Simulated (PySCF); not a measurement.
(CF3CO)2O, C4F6O3.
Geometry (GFN2-xTB, Å), atoms numbered from 1 in this order:
```
atom  x, y, z in Å
O1    -1.1921   -1.5739   -1.2097
C2    -1.1233   -0.6380   -0.4973
O3     0.0038   -0.0283   -0.0247
C4     1.2584   -0.4556   -0.3551
O5     1.5525   -1.3499   -1.0633
C6     2.2658    0.4776    0.3896
F7     2.0917    1.7475    0.0230
F8     3.5170    0.1331    0.1159
F9     2.0901    0.4033    1.7090
C10   -2.3430    0.1425    0.0895
F11   -2.3219    0.1187    1.4223
F12   -2.3179    1.4175   -0.2988
F13   -3.4855   -0.3939   -0.3181
```

Level of theory: PBE0/pcSseg-1 in PySCF (dipole) on a GFN2-xTB geometry, gas phase.

Masses are those of the commonest isotopes; rigid-rotor values at the optimised geometry. The values belong to one conformer with, in the numbering `[O:1]=[C:2]([O:3][C:4](=[O:5])[C:6]([F:7])([F:8])[F:9])[C:10]([F:11])([F:12])[F:13]`, O1–C2–O3–C4 1°, C2–O3–C4–O5 1°.

(1) What are A, B and C (GHz)?

(2) What kind of rotor is it?

(3) Is it planar, by Δ = Ic − Ia − Ib?

(4) Give the other two planar moments, Paa and Pbb, and the rms extents of the mass along the axes.

(5) List the rotational levels J(Ka,Kc) to J = 4 (MHz).

(6) Predict some low-J microwave lines.

(7) Estimate the classical rotational partition function at 100 K, 200 K and 500 K.

## Answers

(1) Ia = 318.68, Ib = 1155.53, Ic = 1297.53 u·Å²; 505379 MHz·u·Å²/I gives 1586, 437.4 and 389.5 MHz, that is A = 1.5859, B = 0.4374, C = 0.3895 GHz.

(2) A near-prolate asymmetric top; Ray's κ = -0.920.

(3) Not planar: Δ = Ic − Ia − Ib = -176.68 u·Å². For a rigid frame Δ = −2 Σ m c², so Σ m c² = 88.34 u·Å² lies off the ab plane. The atom farthest from that plane is 1.09 Å away.

(4) Paa = Σ m a² = (Ib + Ic − Ia)/2 = 1067.19 and Pbb = Σ m b² = (Ia + Ic − Ib)/2 = 230.34 u·Å². With the mass M = 209.98 u, the rms extents √(P/M) along a, b and c are 2.25, 1.05, 0.65 Å.

(5) Above 0(0,0):
J = 1: 1(0,1) 827, 1(1,1) 1975, 1(1,0) 2023
J = 2: 2(0,2) 2479, 2(1,2) 3581, 2(1,1) 3725, 2(2,1) 7170, 2(2,0) 7172
J = 3: 3(0,3) 4954, 3(1,3) 5989, 3(1,2) 6276, 3(2,2) 9651, 3(2,1) 9658, 3(3,1) 15514, 3(3,0) 15514
J = 4: 4(0,4) 8247, 4(1,4) 9198, 4(1,3) 9676, 4(2,3) 12957, 4(2,2) 12979, 4(3,2) 18824, 4(3,1) 18824, 4(4,1) 27029, 4(4,0) 27029

(6) The dipole components are |μa| = 0.00 D, |μb| = 1.03 D, |μc| = 0.00 D; the symmetry axis of this C2v structure is b, so μa and μc vanish by symmetry and there are no a-type or c-type lines. Some lines, for components of 0.1 D or more:

```csv
type,branch,"J(Ka,Kc)",MHz,lower level (cm⁻¹)
b,R,"5(1,4) ← 4(2,3)",966,0.432
b,Q,"5(1,4) ← 5(0,5)",1572,0.412
b,R,"4(0,4) ← 3(1,3)",2258,0.200
b,R,"5(0,5) ← 4(1,4)",3154,0.307
b,Q,"2(2,0) ← 2(1,1)",3447,0.124
b,R,"3(1,3) ← 2(0,2)",3510,0.083
b,R,"2(2,0) ← 1(1,1)",5196,0.066
b,Q,"4(3,2) ← 4(2,3)",5867,0.432
b,Q,"5(3,3) ← 5(2,4)",5875,0.570
b,R,"3(2,1) ← 2(1,2)",6077,0.119
b,Q,"5(4,1) ← 5(3,2)",8202,0.766
b,Q,"4(4,1) ← 4(3,2)",8204,0.628
b,R,"3(3,0) ← 2(2,1)",8344,0.239
b,R,"4(4,0) ← 3(3,1)",11515,0.517
b,R,"5(4,2) ← 4(3,1)",12342,0.628
b,R,"5(4,1) ← 4(3,2)",12342,0.628
```

(7) Point group C2v, symmetry number σ = 2; q = (√π/σ)·√((kT/h)³/(ABC)), k/h = 20836.6 MHz/K: 162000 at 100 K, 459000 at 200 K, 1810000 at 500 K.

No GFN2-xTB frequencies stand behind this structure, so it isn't proved a minimum. These are rigid-rotor constants of the computed structure; measured ground-state constants (B0) also hold zero-point vibration.

Time: 32 s. Hardware: x86-64 server, one thread, shared host. This is the PBE0/pcSseg-1 job that gave the dipole, with the shieldings it also computed.
